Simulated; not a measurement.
Excited configurations of Lr II: one electron is placed in a higher orbital outside [Rn] 5f14 7s1. The ground configuration is [Rn] 5f14 7s2. All-electron calculation, scalar-relativistic Kohn-Sham, r2SCAN, spin-unpolarised, spherical densities, finite nucleus; meta-GGA in the generalised Kohn-Sham scheme; Fermi nuclear charge, rms radius 5.95 fm (estimated from 0.836 A^(1/3) + 0.57 fm). Program: a radial shooting solver on a logarithmic mesh with Libxc functionals. Excitation = E - E(ground); binding = E(ion) - E, where the ion is the core of charge +2; n* = 2/sqrt(2 binding) in atomic units, and the quantum defect is n - n*.

outer orbital  excitation (eV)  binding (eV)  quantum defect  eigenvalue (eV)  <r> (bohr)
6d                       3.636        11.075           3.783           -7.183       2.739
6f                      11.275         3.436           2.020           -2.388       8.498
7p                       5.685         9.026           4.544           -6.820       4.354
7d                      10.012         4.700           3.597           -3.477       7.326
7f                      12.423         2.288           2.123           -1.722       14.81

The Delta-SCF ionisation energy is 14.711 eV (NIST Atomic Spectra Database: 14.54 eV, theoretical). Self-interaction in the functional shifts the binding energies and quantum defects, so they are the method's values and not measured ones. Spin polarisation and multiplet splitting are left out, so open shells lie too high by an amount that depends on their filling.

Beside tabulated values, note that spin-unpolarised runs miss the spin-polarisation part of the exchange energy of open shells, and scalar-relativistic runs lack spin-orbit coupling.

Cost: 7 timed runs behind this took 0.25 to 0.51 s of wall time each (median 0.26 s), on one thread (processor not recorded).
